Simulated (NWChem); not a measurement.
```
            SMILES  formula       geometry optimised at
-  ---------------  -------  --------------------------
A       [AlH2][Br]   AlH2Br  B3LYP/6-31G* (spherical d)
B      [CH3][ZrH3]    CH6Zr               PBE0/def2-SVP
C      [HfH3][CH3]    CH6Hf               PBE0/def2-SVP
D  [AlH]([Br])[Br]   AlHBr2  B3LYP/6-31G* (spherical d)
```

### Question
Rank by vertical ionisation energy (ΔSCF), lowest first, as NWChem gives it at PBE0/def2-SVP; def2 core potentials past Kr.

### Answer
C (10.10 eV), B (10.31 eV), A (10.51 eV), D (10.74 eV)
